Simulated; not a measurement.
Reactions of `O[SiH2][O][GeH2][OH]`.

Calculated with an electronic-structure code (gas phase, PBE0-D4/def2-TZVP geometries, no zero-point term in ΔE). CCSD(T)/CBS is the MP2 limit (def2-TZVPP, def2-QZVPP) plus CCSD(T) − MP2 in def2-TZVPP, frozen cores. This one scheme is used for every species. Open shells (•) are unrestricted, without spin–orbit coupling. For Ge outer-core shells are correlated without core-valence functions, which leaves a few kJ/mol of doubt a bond. Scalar relativity is left out up to krypton. Each species was taken in one conformer, which may not be the lowest.

Question: Order these by ΔE at CCSD(T)/CBS, lowest first. (An estimate is asked.)
A. `O[SiH2][O][GeH2][OH]` → `[OH][GeH]` + `O[SiH2]O`
B. `O[SiH2][O][GeH2][OH]` + NH₃ → `[NH2][GeH2][OH]` + `O[SiH2]O`
C. `O[SiH2][O][GeH2][OH]` + `[OH]`• → `O[SiH][O][GeH2][OH]`• + H₂O
D. `O[SiH2][O][GeH2][OH]` + `O[SiH3]` → `[OH][GeH2][O][SiH3]` + `O[SiH2]O`
E. `O[SiH2][O][GeH2][OH]` + `FC([SiH3])Cl` → `O[SiH2]C(F)Cl` + `[OH][GeH2][O][SiH3]`

Answer: C (-115.7 kJ/mol), D (-2.2 kJ/mol), E (+16.4 kJ/mol), B (+47.5 kJ/mol), A (+156.9 kJ/mol).

Largest T1 diagnostic: 0.016, for `[OH][GeH]`.

Wall-clock times of runs on species here (2 to 11 atoms): PBE0-D4/def2-TZVPP single point (12 runs), 0.2 to 10 s each; PBE0-D4/def2-TZVP vibrational analysis (8 runs), 0.8 to 90 s each. They ran on 2 to 4 threads of various AMD EPYC and Arm Neoverse processors (where recorded). Some hosts were shared with other jobs. The program was a development build.
